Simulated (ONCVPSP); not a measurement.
Plane-wave convergence, ONCV potential for Br

Br, optimised norm-conserving Vanderbilt (ONCV), made with ONCVPSP 4.0.1 (PBE, scalar-relativistic). Core [Ar], reference 3d10 4s2 4p5. Waves: 4s: rc 1.25 bohr, ncon 5, nbas 9, qcut 4.2 1/bohr, 2 projectors, debl 3.7 Ha; 4p: rc 1.20 bohr, ncon 4, nbas 8, qcut 6.3 1/bohr, 2 projectors, debl 1.3 Ha; 3d: rc 1.00 bohr, ncon 5, nbas 9, qcut 13.3 1/bohr, 2 projectors, debl 2.5 Ha. Local part: polynomial inside 0.85 bohr (lpopt 1, dvloc0 0 Ha). Core correction: Teter function, fcfact 2.75, rcfact 1.65.

Task: For each optimised wave give the share of its norm inside rc, the residual kinetic energy above qcut (Ha) and the cutoffs (Ha) for errors of 10, 1, 0.1 and 0.01 mHa per electron.

Result:

```tsv
wave	norm inside rc	residual KE	10 mHa	1 mHa	0.1 mHa	0.01 mHa
4s	0.246	1.2e-02	9.4	112.0	143.6	159.8
s projector 2	0.076	7.2e-02	54.6	169.3	194.0	210.3
4p	0.109	5.1e-03	4.3	115.6	144.7	199.7
p projector 2	0.080	5.0e-03	13.2	115.6	187.8	246.3
3d	0.910	5.1e-03	83.7	236.7	301.1	331.5
d projector 2	0.000	7.5e-06	1.3	47.4	70.3	86.8
```

The occupied waves need 237 Ha and 301 Ha for 1 and 0.1 mHa. Rows with under 1 % of the norm inside rc give no meaningful cutoff. Note: ghosts flagged at negative energy: p at -144.2 eV; GHOST(+) flagged for s at 64.1 eV. A true bound ghost makes a file unfit for plane-wave use.

Timing: the ONCVPSP run behind this took 5.6 s on one thread (processor not recorded).
